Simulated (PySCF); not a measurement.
Al(AsH2)2(F) (AlAs2FH4), SMILES [F][Al]([AsH2])[AsH2]. Heavy atoms are numbered as in [Al:1]([AsH2:2])([AsH2:5])[F:8]. Hydrogens are named by the atom that carries them.

Coordinates come from a ωB97X-D3(BJ)/def2-SVP optimisation. The structure was generated by enumeration; whether it is a known compound was not checked.

Method: PBE0/def2-TZVP run with PySCF.

ESP charges are fitted to the potential on shells at 1.4 to 2.0 van der Waals radii. Atomic charges (e), one atom of each kind:

| atom | Löwdin | Mulliken | meta-Löwdin | IAO | ESP fit |
|---|---|---|---|---|---|
| Al1 | -0.36 | 0.58 | 0.83 | ___ | 0.64 |
| As2 (AsH2) | 0.16 | -0.28 | -0.18 | ___ | -0.22 |
| H on As2 | 0.02 | 0.09 | 0.02 | ___ | 0.06 |
| F8 | -0.05 | -0.35 | -0.54 | ___ | -0.37 |

Problem. What belongs in the gaps? (An estimate is asked for; the answer gives what the named calculation found.)

Solution. 
- Al1, IAO: 0.89
- As2 (AsH2), IAO: -0.15
- H on As2, IAO: 0.00
- F8, IAO: -0.57
